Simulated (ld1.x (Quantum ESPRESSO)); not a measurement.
Transferability test, TM potential for polonium

ld1.x (Quantum ESPRESSO) 7.5 input, shortened:

```
&input
   title='Po', zed=84., rel=1, dft='REVPBE', iswitch=3,
   config='[Xe] 4f14 5d10 6s2 6p3'
 /
 &inputp
   pseudotype=2, tm=.true., lloc=1,
   nlcc=.true., new_core_ps=.true., rcore=1.05
 /
3
6S  1  0   2.00   0.00  1.40  1.40  0.0
5D  3  2  10.00   0.00  1.44  1.44  0.0
6P  2  1   3.00   0.00  2.08  2.08  0.0
 &test
   configts(1)='5d10 6s2 6p3'
 /
```

Energies are relative to the spin-unpolarised reference configuration 5d10 6s2 6p3; without spin polarisation the order of configurations can differ from experiment.

| valence configuration | charge | ΔE all-electron (eV) | error AE − PS (meV) |
| --- | --- | --- | --- |
| 5d10 6s2 6p4 | 0 | -9.150 | +5.6 |
| 5d10 6s2 6p2 | +2 | 16.918 | -7.4 |
| 5d10 6s0 6p6 | 0 | 14.036 | -92 |
| 5d10 6s2 6p3.5 | +0.5 | -5.492 | +3.0 |
| 5d9 6s2 6p4 | +1 | 30.536 | -281 |

Problem. What are ΔE and the potential's error for 5d9 6s2 6p5?

Solution. ΔE = 20.212 eV all-electron; the error (AE − PS) is -339 meV.

Problem. What are ΔE and the potential's error for 5d10 6s2 6p1?

Solution. ΔE = 42.317 eV all-electron; the error (AE − PS) is -22 meV.

Cost: the run behind this took 1.5 s of wall time on one thread (processor not recorded).
